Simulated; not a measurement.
Values are calculated unless marked as measured or tabulated.
Q: The mean radii <r> (bohr) of the occupied orbitals of an atom or ion are listed with their occupations. Level of theory: non-relativistic Kohn-Sham, PBE, spin-polarised, spherical densities, point nucleus (a radial shooting solver on a logarithmic mesh with Libxc functionals).

orbital  occ.      <r>
1s down     1  0.01662
1s up       1  0.01662
2s up       1  0.06959
2s down     1  0.06959
2p up       3  0.05869
2p down     3  0.05869
3s up       1   0.1734
3s down     1   0.1734
3p up       3   0.1645
3p down     3   0.1645
3d up       5   0.1426
3d down     5   0.1426
4s up       1   0.3710
4s down     1   0.3710
4p up       3   0.3707
4p down     3   0.3707
4d up       5   0.3676
4d down     5   0.3676
4f up       7   0.3560
4f down     7   0.3559
5s up       1   0.7698
5s down     1   0.7693
5p up       3   0.8037
5p down     3   0.8031
5d up       5   0.8964
5d down     5   0.8957
6s up       1    1.659
6s down     1    1.664
6p up       3    1.823
6p down     3    1.829
5f up       1    1.267

Name the element and its charge. Open shells, if any, are filled with parallel spins first.

A: Z = 91, protactinium, charge +4: Pa4+ in [Rn] 5f1. The 1s radius gives Z: for a bare nucleus <r> = 1.5/Z, 0.01648 bohr for Z = 91, and screening makes it slightly larger (0.01662 here). The occupations add up to 87, and the charge is Z minus that.

Run time: the run behind this needed 0.26 s of wall time on one thread (processor not recorded).
